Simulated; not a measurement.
Values are calculated unless marked as measured or tabulated.
Ru2+, 42 electrons, occupied as [Kr] 4d6.

Code: a radial shooting solver on a logarithmic mesh with Libxc functionals. Model: Dirac Kohn-Sham, BLYP, spin-unpolarised, spherical densities, finite nucleus; open shells fill j = l - 1/2 first; Fermi nuclear charge, rms radius 4.4809 fm.

Energy parts (eV):
total: -123297.646
kinetic: 128310.035
electron-nucleus: -297419.538
Hartree: 49448.450
exchange-correlation: -3636.594

Orbitals (lengths in bohr, moments of r in powers of bohr; r(90%) holds 90 % of the orbital's charge):
orbital,occ.,eigenvalue (eV),<1/r>,r(90%),small-component weight
1s1/2,2,-21949.45,45.88,0.0599,2.58e-02
2s1/2,2,-3172.497,10.49,0.225,5.34e-03
2p1/2,2,-2933.359,10.47,0.202,5.36e-03
2p3/2,4,-2802.361,9.922,0.209,5.16e-03
3s1/2,2,-575.0292,3.624,0.594,1.46e-03
3p1/2,2,-482.2579,3.526,0.598,1.40e-03
3p3/2,4,-460.0336,3.393,0.613,1.35e-03
3d3/2,4,-295.7062,3.216,0.609,1.24e-03
3d5/2,6,-291.3756,3.181,0.614,1.22e-03
4s1/2,2,-96.2714,1.356,1.48,3.50e-04
4p1/2,2,-68.5396,1.236,1.63,3.00e-04
4p3/2,4,-65.0968,1.195,1.67,2.86e-04
4d3/2,4,-24.2040,0.8768,2.41,1.65e-04
4d5/2,2,-23.8323,0.8668,2.44,1.61e-04

The highest occupied level is 4d5/2 at -23.832 eV. For comparison, the ionisation energy in NIST's Atomic Spectra Database is 28.470 eV (semi-empirical). In exact Kohn-Sham theory the highest level is minus the ionisation energy, but local and semilocal functionals leave it too shallow, through self-interaction and a potential that decays too fast; potentials with the right tail come closer. Summed over all electrons, <r^2> = 31.23 bohr^2, which gives a Langevin (diamagnetic) susceptibility term of -24.7 x 10^-6 cm^3/mol.

Beside tabulated values, note that spin-unpolarised runs miss the spin-polarisation part of the exchange energy of open shells.

The calculation behind this needed 0.16 s (wall time) on one thread (processor not recorded).
